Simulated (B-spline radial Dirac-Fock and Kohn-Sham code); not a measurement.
## Magnetic form factor of the 3d shell of Lr⁸⁴⁺

System: lawrencium as Lr⁸⁴⁺, configuration [Ar] 3d1.

These are calculated numbers from a radial B-spline solver; the model is Dirac-Fock densities. ⟨j_K⟩ is the integral of the 3d radial density with the spherical Bessel function j_K(4πsr), s = sin θ/λ.

| s (Å⁻¹) | ⟨j0⟩ | ⟨j2⟩ | ⟨j4⟩ |
| --- | --- | --- | --- |
| 0 | 1.0000 | 0.0000 | 0.0000 |
| 0.05 | 0.9997 | 0.0001 | 0.0000 |
| 0.07 | 0.9995 | 0.0002 | 0.0000 |
| 0.09 | 0.9992 | 0.0003 | 0.0000 |
| 0.11 | 0.9987 | 0.0005 | 0.0000 |
| 0.14 | 0.9980 | 0.0008 | 0.0000 |
| 0.17 | 0.9970 | 0.0012 | 0.0000 |
| 0.22 | 0.9950 | 0.0020 | 0.0000 |
| 0.27 | 0.9924 | 0.0030 | 0.0000 |
| 0.34 | 0.9880 | 0.0048 | 0.0000 |
| 0.43 | 0.9809 | 0.0076 | 0.0000 |
| 0.55 | 0.9690 | 0.0123 | 0.0001 |
| 0.69 | 0.9516 | 0.0192 | 0.0002 |
| 0.87 | 0.9241 | 0.0298 | 0.0004 |
| 1.1 | 0.8815 | 0.0461 | 0.0009 |
| 1.38 | 0.8198 | 0.0690 | 0.0022 |

Radial moments of the shell: ⟨r²⟩ = 0.01414, ⟨r⁴⟩ = 0.0003329, ⟨r⁶⟩ = 1.174e-05 in powers of bohr.
